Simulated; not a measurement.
C$_{3}$H$_{10}$N (SMILES CC[NH2+]C), charge +1, singlet, geometry from GFN2-xTB. Base run: HF/STO-3G.

Input for the program:
Input:
```yaml
crystal:
  periodic: [false, false, false]
  atoms:
    - {symbol: C, position_ang: [1.21296475, -0.43505659, 1.05745699]}
    - {symbol: C, position_ang: [0.49340484, 0.73006851, 0.40560672]}
    - {symbol: N, position_ang: [-0.22912828, 0.30572748, -0.83364535]}
    - {symbol: C, position_ang: [-1.42679703, -0.52369353, -0.58580884]}
    - {symbol: H, position_ang: [1.90138003, -0.91149101, 0.36319589]}
    - {symbol: H, position_ang: [1.79585188, -0.06458150, 1.89576360]}
    - {symbol: H, position_ang: [0.52350240, -1.17871165, 1.44533444]}
    - {symbol: H, position_ang: [1.21504360, 1.49985744, 0.12601840]}
    - {symbol: H, position_ang: [-0.23433377, 1.16776361, 1.09065133]}
    - {symbol: H, position_ang: [0.42852521, -0.22443572, -1.42056931]}
    - {symbol: H, position_ang: [-0.51217892, 1.14132391, -1.35893829]}
    - {symbol: H, position_ang: [-2.12795182, 0.01940297, 0.04481675]}
    - {symbol: H, position_ang: [-1.91645003, -0.76834228, -1.52611082]}
    - {symbol: H, position_ang: [-1.14692605, -1.44878838, -0.08817373]}
basis:
  gaussian:
    orbitals: STO-3G
hamiltonian:
  xc: hf
total_charge: 1
```

Variants of this job, named by their change:

```csv
change,ΔE vs base (kcal/mol),<S^2>
base,0.000,0.000
charge = 3; multiplicity = 1,1021.9,0.000
charge = 0; multiplicity = 2,130.4,0.763
reference = unrestricted,0.000,0.000
charge = 2; multiplicity = 2,403.2,0.757
charge = 1; multiplicity = 5; reference = restricted open-shell,702.2,6.000
charge = 1; multiplicity = 5,697.2,6.030
charge = 1; multiplicity = 3; reference = restricted open-shell,343.2,2.000
charge = 2; multiplicity = 4; reference = restricted open-shell,728.6,3.750
charge = 2; multiplicity = 4,725.2,3.769
charge = 1; multiplicity = 3,341.3,2.010
```

All states are at the same geometry, so the differences are vertical. Another spin state of an ion may lie lower. Anions depend strongly on diffuse functions, and one that lies above the neutral species isn't bound at this level. A row whose <S^2> is well above S(S+1) is a mixture of spin states.
